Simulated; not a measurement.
Reactions of `SB[SiH2][SbH2]`.

Calculated with an electronic-structure code (gas phase, PBE0-D4/def2-TZVP geometries, no zero-point term in ΔE). CCSD(T)/CBS adds triple-zeta CCSD(T) − MP2 to the extrapolated MP2 energy (def2 sets, frozen cores). This one scheme is used for every species. Double bonds are as drawn, so ΔE can hold a change between cis and trans. Functionals use def2-TZVPP. B3LYP here is the variant with VWN-RPA as its local correlation; programs differ in this. Elements past krypton have def2 core potentials. For Sb outer-core shells are correlated without core-valence functions, which leaves a few kJ/mol of doubt a bond. Each species was taken in one conformer, which may not be the lowest.

```tsv
reaction	PBE-D4 (eV)	r2SCAN-D4 (eV)	B3LYP-D4 (eV)
`SB[SiH2][SbH2]` + `C[C@@H]1O[C@H]1C` → `C[C@H]1O[C@@H]1[SbH2]` + `C[SiH2]BS`	0.62	0.60	0.56
`SB[SiH2][SbH2]` + `F/C=C/Cl` → `F/C=C(\Cl)BS` + `[SiH3][SbH2]`	-0.42	-0.49	-0.48
`SB[SiH2][SbH2]` + `BCC[SiH3]` → `[SiH3]C[SiH2][SbH2]` + `BCBS`	-0.75	-0.82	-0.83
`SB[SiH2][SbH2]` + `S[SiH2]Cl` → `Cl[SiH2][S][SbH2]` + `[SiH3]BS`	-0.03	-0.04	-0.12
`SB[SiH2][SbH2]` + `C=N` → `C=N[SiH2][SbH2]` + `BS`	-0.27	-0.37	-0.42
`SB[SiH2][SbH2]` + `CF` → `FC[SiH2]BS` + `[SbH3]`	0.76	0.72	0.70
`SB[SiH2][SbH2]` + `BCN=C` → `C=N[SiH2][SbH2]` + `BCBS`	-1.04	-1.16	-1.16
`SB[SiH2][SbH2]` + `CC[SiH3]` → `CC[SiH2][SbH2]` + `[SiH3]BS`	0.13	0.13	0.11
```

**Question.** Give the CCSD(T)/CBS values in the same order. (Best estimate.)

**Answer.** Computed: 0.55, -0.45, -0.84, -0.09, -0.38, 0.76, -1.19, 0.10 eV.

Largest T1 diagnostic: 0.015, for `SB[SiH2][SbH2]`.

Wall times of runs on species here (4 to 13 atoms): PBE-D4/def2-TZVPP single point (22 runs), 0.4 to 10 s each; B3LYP-D4/def2-TZVPP single point (22 runs), 0.5 to 13 s each; PBE0-D4/def2-TZVP relaxation (22 runs), 1.9 s to 5.3 min each; CCSD(T)/def2-TZVPP single point (22 runs), 1.5 s to 6.9 min each. They ran on 2 to 4 threads of various AMD EPYC, Arm Neoverse and Intel Xeon processors (where recorded). Some hosts were shared, so the times are rough. The program was a development build.
